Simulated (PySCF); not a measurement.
## BLYP on Ac⁴⁹⁺ (actinium, charge +49)

Configuration: [Kr] 4d4, high-spin 5D determinant. Computed with PySCF 2.14 in an uncontracted even-tempered set (18 s from 6.4 bohr⁻², ratio 2.5; 14 p from 8.3 bohr⁻², ratio 2.5; 8 d from 8.3 bohr⁻², ratio 2.5; 4 f from 35 bohr⁻², ratio 2.7; 3 g from 53 bohr⁻², ratio 2.7), with the spin-free X2C one-electron Hamiltonian (Gaussian nucleus).

```
Total energy                                                  : -24011.85 hartree
One-electron energy                                           : -28588.39 hartree
Hartree (Coulomb) energy                                      : 4935.01 hartree
Exchange-correlation energy                                   : -358.46 hartree
⟨S²⟩                                                          : 6.0000
⟨L²⟩                                                          : 6.001
Sum of ⟨r⟩                                                    : 7.004 bohr
Sum of ⟨r²⟩                                                   : 1.920 bohr²
Traceless quadrupole moment −½Σ⟨3z² − r²⟩ along its main axis : -0.0331 e·bohr²
```

```csv
shell,electrons,mean orbital energy (eV),spread (eV),"rms radius, mean of both spins (bohr)"
1s α,1,-109028.4,0,0.0161
1s β,1,-109028.3,0,0.0161
2s α,1,-22135.0,0,0.0650
2s β,1,-22129.0,0,0.0650
2p α,3,-19108.7,1.745,0.0608
2p β,3,-19103.7,3.010,0.0608
3s α,1,-7298.2,0,0.164
3s β,1,-7295.2,0,0.164
3p α,3,-6441.6,3.828,0.168
3p β,3,-6438.3,4.656,0.168
3d α,5,-5627.9,3.520,0.153
3d β,5,-5622.9,5.497,0.153
4s α,1,-3340.3,0,0.331
4s β,1,-3325.9,0,0.331
4p α,3,-3024.1,3.145,0.349
4p β,3,-3010.1,6.184,0.349
4d α,4,-2706.0,4.313,0.347
```

Spin-orbit coupling is strong in this species (close to jj coupling), so the high-spin LS determinant is a model state, not a physical level.

Densities and radii are taken from the X2C orbitals without a picture-change correction, which distorts them close to the nucleus.
